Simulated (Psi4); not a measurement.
C2H3S, charge -1, singlet, at a GFN2-xTB geometry (a gas-phase anion, which may not be bound at this level). Base run: M06-2X/aug-cc-pVDZ (Psi4).

Psi4 was given this input:
```
memory 2 GB

molecule mol {
-1 1
C    -0.080061   -0.811180   -0.867361
S    -0.019105   -0.027651    0.834769
C    -0.018401    0.667966   -0.832718
H     0.966939   -1.195189   -1.042215
H     0.868718    1.273267   -1.084239
H    -0.939205    1.223615   -1.029387
}

set {
  basis aug-cc-pvdz
  reference rks
}

energy('m06-2x')
print_variables()
```

Each row names what was changed in the base input (with any setting that the change needs).

| change | ΔE vs base (µEh) | basis functions | orbitals kept | SCF cycles |
|---|---|---|---|---|
| base | 0.0 | 100 | 100 | 10 |
| s_tolerance = 1e-2 (with s_orthogonalization canonical) | [?] | 100 | [?] | 10 |
| s_tolerance = 1e-4 (with s_orthogonalization canonical) | 0.0 | 100 | 100 | 10 |
| s_tolerance = 1e-5 (with s_orthogonalization canonical) | 0.0 | 100 | 100 | 10 |
| s_tolerance = 1e-3 (with s_orthogonalization canonical) | [?] | 100 | [?] | 10 |
| s_orthogonalization = partialcholesky | 0.0 | 100 | 100 | 10 |
| s_tolerance = 1e-6 (with s_orthogonalization canonical) | 0.0 | 100 | 100 | 10 |
| puream = off | -1787 | 106 | 106 | 10 |
| s_orthogonalization = symmetric | 0.0 | 100 | 100 | 10 |

Question: Fill in the missing entries.

Answer: 
- s_tolerance = 1e-2 (with s_orthogonalization canonical), ΔE vs base (µEh): 6669
- s_tolerance = 1e-2 (with s_orthogonalization canonical), orbitals kept: 89
- s_tolerance = 1e-3 (with s_orthogonalization canonical), ΔE vs base (µEh): 2051
- s_tolerance = 1e-3 (with s_orthogonalization canonical), orbitals kept: 95

A gas-phase anion may not be bound at this level; its values then depend on the basis.
